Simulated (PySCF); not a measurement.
Two-dimensional NMR puzzle

Compound of formula C5H13OPSi. Correlations simulated from computed shifts and the bond graph:

HSQC (one-bond C–H):
| δH | δC |
| --- | --- |
| 2.36 | 29.7 |
| 1.86 | 29.7 |
| 1.10 | 8.2 |
| 0.71 | 8.2 |
| -0.04 | -4.7 |

COSY cross peaks (H two or three bonds apart, from the bond graph; peaks can be absent where the dihedral angle is near 90°):
| δH | δH |
| --- | --- |
| 7.02 | 2.36 |
| 7.02 | 1.86 |
| 4.21 | 1.10 |
| 4.21 | 0.71 |
| 4.21 | -0.04 |
| 2.36 | 1.86 |
| 2.36 | 1.10 |
| 2.36 | 0.71 |
| 1.86 | 1.10 |
| 1.86 | 0.71 |
| 1.10 | 0.71 |

HMBC (two and three bonds, from the bond graph):
| δH | δC |
| --- | --- |
| 7.02 | 29.7, 8.2 |
| 4.21 | 29.7, 8.2, -4.7 |
| 2.36 | 29.7, 8.2 |
| 1.86 | 29.7, 8.2 |
| 1.10 | 29.7, 8.2, -4.7 |
| 0.71 | 29.7, 8.2, -4.7 |
| -0.04 | 8.2 |

How the numbers were obtained: shieldings: GIAO PBE0/pcSseg-1, GFN2-xTB geometry, in PySCF 2.14.0 with density-fitted response routines (in vacuum, one averaged value for each set of equivalent atoms, relativity neglected, one conformer).

Shifts are taken against calculated references (same method and geometry level): 1H (31.72 ppm) and 13C (186.93 ppm) against TMS.

Exchangeable hydrogens are left out of these lists.

Assemble the structure.

Answers

`InChI=1S/C5H13OPSi/c1-8-4-2-7(6)3-5-8/h7-8H,2-5H2,1H3`.

Mapped SMILES: `[CH3:1][Si@H:2]1[CH2:3][CH2:4][P@H:5](=[O:6])[CH2:7][CH2:8]1`. Each H is labelled by its parent atom. Ha(C3), Ha(C4), Ha(C7), Ha(C8) are cis to C1 on the ring; Hb(C3), Hb(C4), Hb(C7), Hb(C8) are trans to C1 on the ring.

1. δC 29.7 is C4/C7, an sp3 CH2 bonded to P (δH 2.36, 1.86).
2. δC 8.2 is C3/C8, an sp3 CH2 bonded to Si (δH 1.10, 0.71).
3. δC -4.7 is C1, a methyl carbon bonded to Si (δH -0.04).
4. COSY links 7.02–2.36, 7.02–1.86, 4.21–1.10, 4.21–0.71, 4.21–-0.04, 2.36–1.86.

This is the structure that produced the data.

Shifts are as computed. Against solution values, carbons near 30 ppm lie about +3 ppm off and those near 130 ppm about +5 ppm. Of 1211 compounds with measured shifts, 218 miss one by over three times the rms of a fit or turn the order of signals round; such compounds aren't used in these exercises.

The PBE0/pcSseg-1 NMR shielding run behind this (21 atoms in its input) took 39 s (wall time) on one thread of Arm Neoverse V1, with a peak memory of 0.94 GiB. The host was shared, so the time is rough.
